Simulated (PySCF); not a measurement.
CH₇FOSi₂, SMILES O[Si@@H](F)C[SiH3].

Geometry: PBE-D3(BJ)/def2-SVP. The structure was generated by enumeration; whether it is a known compound was not checked. One conformer was computed; it need not be the lowest.

Vertical ionisation energy (IE) and electron affinity (EA) in eV. Rows of orbital energies are one-electron estimates. Where ΔSCF, EOM or ADC give a negative EA the extra electron is unbound and the value depends on the basis.

```tsv
level	IE	EA
−ε(HOMO), −ε(LUMO), PBE0/def2-TZVP (PySCF)	8.80	-0.43
−ε(HOMO), −ε(LUMO), PBE/def2-TZVP (PySCF)	7.43	0.45
```
